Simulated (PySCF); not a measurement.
**Ionisation energy of At⁴⁶⁺ by level of theory**

At⁴⁶⁺ [Kr] 4d3 [4d3/2^3, M_J = 3/2] → At⁴⁷⁺ [Kr] 4d2 [4d3/2^2, M_J = 2], as a difference of total energies. Computed with PySCF 2.14 in an uncontracted even-tempered set (16 s from 6.3 bohr⁻², ratio 2.8; 14 p from 8.2 bohr⁻², ratio 2.8; 9 d from 8.2 bohr⁻², ratio 2.8; 3 f from 31 bohr⁻², ratio 3), with the two-component X2C-1e Hamiltonian. Correlated levels: [Ar] 3d10 frozen; the 90 highest virtual spinors dropped. "Screened" scales the spin-orbit matrix elements by Boettger's factors to mimic the two-electron term; Breit and QED terms are absent.

```tsv
method	ionisation energy (eV)
GHF (spin-free)	2423.0
GMP2 (spin-free)	2422.9
GHF (screened spin-orbit)	2440.3
GMP2 (screened spin-orbit)	2440.8
```

Breit and QED terms and the two-electron picture change are absent.

The spin-free rows relax to the high-spin LS determinant and lack the spin-orbit shift.

The labels give the starting determinants; with spin-orbit coupling the two ends relaxed to ⟨J²⟩ = 3.76, ⟨L²⟩ = 7.67, ⟨S²⟩ = 2.16 and ⟨J²⟩ = 6.01, ⟨L²⟩ = 10.19, ⟨S²⟩ = 1.63.

For comparison: 2439 ± 4 eV (theoretical estimate listed by NIST; NIST Atomic Spectra Database, ionization energies).
